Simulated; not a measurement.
Input file for C2H8MoO5, SMILES `C[O][Mo](=[O])([OH])([OH])[O]C`:

```yaml
crystal:
  periodic: [false, false, false]
  atoms:
    - {symbol: C, position_ang: [0.157265, -1.888215, -1.233940]}
    - {symbol: O, position_ang: [-0.711527, -1.007040, -0.577994]}
    - {symbol: Mo, position_ang: [-0.563898, 0.828634, -0.332576]}
    - {symbol: O, position_ang: [-2.024424, 1.259953, 0.341624]}
    - {symbol: O, position_ang: [-0.619068, 1.052026, -2.214212]}
    - {symbol: O, position_ang: [0.540457, 2.392887, -0.556362]}
    - {symbol: O, position_ang: [0.606607, 0.593629, 1.147637]}
    - {symbol: C, position_ang: [0.208840, -0.162996, 2.268506]}
    - {symbol: H, position_ang: [-0.264734, -2.894466, -1.201114]}
    - {symbol: H, position_ang: [1.141728, -1.893821, -0.752280]}
    - {symbol: H, position_ang: [0.273745, -1.573584, -2.277380]}
    - {symbol: H, position_ang: [-0.092276, 1.775086, -2.568504]}
    - {symbol: H, position_ang: [1.020879, 2.613482, 0.247280]}
    - {symbol: H, position_ang: [1.027923, -0.163237, 2.991834]}
    - {symbol: H, position_ang: [-0.016845, -1.196532, 1.980184]}
    - {symbol: H, position_ang: [-0.684684, 0.264194, 2.737298]}
basis:
  gaussian: {orbitals: def2-TZVPP}
correlation: {method: ccsd_t}
output: {orbitals: {seedname: orbitals}}
```

```sh
$ dft run in.yaml --threads 3 --pin off --events-out ev --progress --plain --backend cuda
```

Log, shortened:

```
Functional definition: HF
2417 factors; integrals over basis functions are off by at most 1.1e-3 eV
mean field evaluation 1: about -14202.4821 eV, gradient 9.2e1 eV
mean field evaluation 2: about -14203.0287 eV, gradient 9.3e1 eV
mean field evaluation 4: about -14217.1508 eV, gradient 1.9e1 eV
mean field evaluation 8: about -14217.7844 eV, gradient 5.6e-1 eV
mean field evaluation 16: about -14217.8346 eV, gradient 1.5e-4 eV
mean field -14217.83460689 eV, -522.4957846087 hartree, gradient 3.6e-6 eV, S^2 0.000000; 0 other end points of the search recorded, 0 dependent functions left out
7 core orbitals not correlated: weight in the atoms' cores, before any rotation towards them, 1.000 or more for the frozen orbitals, at most 0.000 for the correlated occupied ones
reference -14217.83460689 eV, -522.4957846087 hartree; 30, 30 occupied and 348, 348 virtual orbitals, 2417 factors
second order -59.32862106 eV of doubles, -0.00000000 eV of singles
cycle   1  -54.58358126 eV  change     4.7e0 eV  update   3.6e-1
cycle   2  -57.20577428 eV  change    -2.6e0 eV  update   2.6e-1
cycle   3  -57.79945353 eV  change   -5.9e-1 eV  update   6.0e-2
cycle   4  -57.87820407 eV  change   -7.9e-2 eV  update   3.0e-2
cycle   5  -57.82253729 eV  change    5.6e-2 eV  update   1.2e-2
cycle   6  -57.81944566 eV  change    3.1e-3 eV  update   6.2e-3
cycle   7  -57.82374059 eV  change   -4.3e-3 eV  update   2.7e-3
cycle   8  -57.82301675 eV  change    7.2e-4 eV  update   1.6e-3
cycle   9  -57.82247980 eV  change    5.4e-4 eV  update   6.3e-4
cycle  10  -57.82400063 eV  change   -1.5e-3 eV  update   3.7e-4
cycle  11  -57.82378753 eV  change    2.1e-4 eV  update   1.9e-4
cycle  12  -57.82315344 eV  change    6.3e-4 eV  update   1.0e-4
cycle  13  -57.82345530 eV  change   -3.0e-4 eV  update   6.0e-5
cycle  14  -57.82328574 eV  change    1.7e-4 eV  update   3.6e-5
cycle  15  -57.82329053 eV  change   -4.8e-6 eV  update   1.8e-5
perturbative correction -3.08824707 eV, -0.1134909865 hartree
Total energy: -14278.74614449 eV, -524.7342423282 hartree
```

It took 51 s on 3 threads of an AMD EPYC 7R13 on a shared host and a share of an NVIDIA H100 80 GB, with 2.9 GiB of host memory at the peak.

Correlation energy per correlated electron: -1.015 eV. T1 diagnostic: 0.0239.
